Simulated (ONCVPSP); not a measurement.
Pseudopotential generation for Pa: ONCV, PW91, fully relativistic.

Pa (Z = 91), optimised norm-conserving Vanderbilt (ONCV), made with ONCVPSP 4.0.1 (PW91, fully relativistic). Core [Xe] 4f14 5d10, reference 5f2 6s2 6p6 6d1 7s2. Waves: 6s+7s: rc 2.25 bohr, ncon 4, nbas 6, qcut 6.3 1/bohr, 2 projectors; 6p: rc 0.85 bohr, ncon 3, nbas 6, qcut 8.1 1/bohr, 2 projectors, debl 4 Ha; 6d: rc 4.00 bohr, ncon 4, nbas 9, qcut 4.6 1/bohr, 2 projectors, debl 1.1 Ha; 5f: rc 1.60 bohr, ncon 4, nbas 9, qcut 12.2 1/bohr, 2 projectors, debl 0.4 Ha. Local part: polynomial inside 0.55 bohr (lpopt 5, dvloc0 3 Ha). Core correction: Teter function fitted to the true core (icmod 2), fcfact 0.7.

Open shells are filled in proportion to 2j + 1.

All-electron outer shells of the reference configuration (PW91, scalar-relativistic, ld1.x):

```json
{"shell": "5d", "level (eV)": "-93.14", "outermost node (bohr)": "0.43", "outermost maximum (bohr)": "0.82"}
{"shell": "6s", "level (eV)": "-45.73", "outermost node (bohr)": "0.80", "outermost maximum (bohr)": "1.39"}
{"shell": "6p", "level (eV)": "-22.44", "outermost node (bohr)": "0.91", "outermost maximum (bohr)": "1.65"}
{"shell": "7s", "level (eV)": "-4.20", "outermost node (bohr)": "1.79", "outermost maximum (bohr)": "3.54"}
{"shell": "6d", "level (eV)": "-2.41", "outermost node (bohr)": "1.10", "outermost maximum (bohr)": "2.46"}
{"shell": "5f", "level (eV)": "-2.39", "outermost node (bohr)": "0.45", "outermost maximum (bohr)": "1.11"}
```

(1) Does the generator finish with these settings?

Answers

(1) No. ONCVPSP 4.0.1 stopped with "test_data: must have ncon+3 <= nbas <= ncon+5, l= 0": the input breaks a rule of the program on the basis size: nbas must lie between ncon + 3 and ncon + 5. The 6p radius of 0.85 bohr lies inside the outermost node of the all-electron wave at 0.91 bohr.

Cost: the ONCVPSP run behind this lasted 0.01 s of wall time on one thread (processor not recorded).
